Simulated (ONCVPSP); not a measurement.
## Pseudopotentials across the periodic table

Generated with ld1.x 7.5 (TM, RRKJ, ultrasoft, PAW), atompaw 4.2 or ONCVPSP 4.0.1. The cutoff is in Ry: for ld1.x and atompaw files where the sum of valence levels is converged to 10 mRy in a Bessel basis, for ONCV files where the hardest occupied wave has 1 mHa per electron of residual kinetic energy. The error is the largest all-electron minus pseudo excitation energy over each file’s own four to seven test configurations (ionisations up to +4, promotions, holes and added fractions of an electron), all of which were solved. The labels leave out finer settings (local radius, basis sizes, second energies), which also bear on the numbers. Spin-polarised tests are not counted. The rows are a selection from randomly drawn settings: files with unsolved tests, undetermined cutoffs or missed reference levels are left out.

A true bound ghost makes a file unfit for plane-wave use even where its test errors are small: the radial tests pick states by their node count and pass the ghost by.

| element | potential | cutoff (Ry) | largest error (meV) | bound ghosts |
| --- | --- | --- | --- | --- |
| Mg | ONCV, LDA (Perdew-Wang 92), scalar-relativistic, rc 1.25/0.75/1.40 (spd), local smoothed, core correction yes, reference 2s2 2p6 3s0.5, qcut 10.3/15.6/6, projectors 3/1/2 | 214 | -8.5 | none |
| Br | ONCV, PBE, scalar-relativistic, rc 1.20/1.40/1.35 (spd), local smoothed, core correction yes, reference 4s2 4p5, qcut 4.9/5.1/8.4, projectors 2/1/1 | 81 | +45 | s |
| Pd | ONCV, PBEsol, fully relativistic, rc 1.60/1.35/1.15 (spd), local smoothed, core correction yes, reference 4s2 4p6 4d9, qcut 8.4/8.5/9.5, projectors 2/3/2 | 66 | +3.8 | none |
| In | ONCV, PBE, fully relativistic, rc 1.50/1.25/1.30 (spd), local smoothed, core correction yes, reference 4s2 4p6 4d10 5s1.75 5p1.25, qcut 10.4/13.9/12.4, projectors 2/2/3 | 102 | +0.4 | none |
| Ir | ONCV, PBE, scalar-relativistic, rc 1.80/1.60/2.40/1.85 (spdf), local smoothed, core correction yes, reference 5s2 5p6 5d7 6s1.5 6p0.5, qcut 5.2/7.9/7.9/6.2, projectors 2/2/2/1 | 42 | -20 | none |
| Md | ONCV, PBE, scalar-relativistic, rc 2.10/2.70/1.50/1.50 (spdf), local d, core correction yes, reference 5f13 6s2 6p6 7s1 7p1, qcut 7.4/6.1/7.2/10.7, projectors 3/2/0/2 | 106 | -13 | none |

Task: Fill in the row for Xe: ONCV, LDA (Perdew-Wang 92), scalar-relativistic, rc 1.40/1.95/1.00 (spd), local smoothed, core correction yes, reference 4d10 5s2 5p6, qcut 3.7/4.4/13, projectors 2/3/2.

Result: cutoff 124 Ry, largest error -6.0 meV, bound ghosts: s, p.

Task: Fill in the row for Ta: ONCV, PBEsol, scalar-relativistic, rc 2.15/1.70/1.90 (spd), local smoothed, core correction no, reference 5s2 5p6 5d3 6s2, qcut 7.4/9.8/5, projectors 3/2/2.

Result: cutoff 62 Ry, largest error -14 meV, bound ghosts: none.

Task: Fill in the row for Ag: ONCV, PBEsol, scalar-relativistic, rc 1.22/1.15/1.40 (spd), local smoothed, core correction yes, reference 4s2 4p6 4d10 5s1, qcut 10.6/7.5/12.7, projectors 2/2/2.

Result: cutoff 153 Ry, largest error -6.3 meV, bound ghosts: none.

Cost: 9 timed runs behind this took 2.2 to 6.7 s of wall time each (median 4.9 s), on one thread (processor not recorded).
